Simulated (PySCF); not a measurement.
## Unknowns

Calculated, not measured (PySCF 2.14.0 with density-fitted response routines): PBE0/pcSseg-1 with gauge-including orbitals, coordinates at the GFN2-xTB level. In vacuum, no relativistic terms, equivalent nuclei averaged, one computed conformer.

Referencing at the same level of theory: TMS for ¹H, ¹³C. Splittings of carbon signals by F and P are missing where no couplings were computed. Where no couplings were computed, multiplicities follow the n + 1 count of equivalent neighbours, and m marks all less simple cases (inequivalent or close neighbours, rings, F or P nearby). Shifts are as computed. Against solution values, carbons near 30 ppm lie about +3 ppm off and those near 130 ppm about +5 ppm. Of 1211 compounds with measured shifts, 218 miss one by over three times the rms of a fit or turn the order of signals round; such compounds aren't used in these exercises.

Question: C7H12. ¹H NMR (400 MHz, computed): δ 4.97 (s, 2H), 2.18 (m, 4H), 1.59 (m, 4H), 1.56 (m, 2H). ¹³C{¹H} NMR (computed): δ 158.7 (C), 112.9 (CH2), 40.1 (CH2), 33.2 (CH2), 30.7 (CH2). What is it?

Answer: SMILES C1CCC(=C)CC1. The formula gives 2 degrees of unsaturation (1 ring in the answer). 5 carbon signals for 7 carbons: some carbons are equivalent by symmetry or fast rotation. Carbon types of the structure: 1 × C, 6 × CH2, which accounts for all hydrogens. δC 158.7: fully substituted alkene carbon; the olefinic region. δC 112.9: terminal =CH2 carbon; the olefinic region. δC 40.1: allylic sp3 CH2; saturated and bonded to C and H only. δH 2.18: hydrogen on an allylic sp3 CH2; allylic position.

The shifts were computed for this structure.

Question: C7H8F2. ¹H NMR (500 MHz, computed): δ 5.86 (m, 1H), 2.64 (m, 2H), 2.55 (m, 1H), 1.96 (m, 2H), 1.61 (m, 2H). ¹³C{¹H} NMR (computed): δ 123.2 (CH), 46.9 (C), 39.9 (CH), 36.2 (CH2), 24.1 (CH). Give a structure.

Answer: `InChI=1S/C7H8F2/c8-6(9)7-3-1-4(7)5(7)2-3/h3-6H,1-2H2/t3-,4+,5-,7-`. Rings plus π bonds: 3 (3 rings in the answer). 5 carbon signals for 7 carbons: some carbons are equivalent by symmetry or fast rotation. Carbon types of the structure: 1 × C, 4 × CH, 2 × CH2, which accounts for all hydrogens. δC 123.2: sp3 CH bonded to 2 F; 2 electronegative neighbours deshield it. δC 46.9, 24.1: three-membered-ring carbon. δH 5.86: hydrogen on an sp3 CH bonded to 2 F; its carbon carries F, an electronegative neighbour. δH 1.96: hydrogen on a three-membered-ring carbon; far from electronegative atoms and π systems.

The shifts were computed for this structure.

Of two timed runs behind this (PBE0/pcSseg-1 NMR shielding; inputs of 17 to 19 atoms), the shorter took 23 s of wall time and the longer 40 s, on one thread of Intel Xeon Platinum 8488C (where recorded). Some hosts were shared with other jobs, which can slow a run.
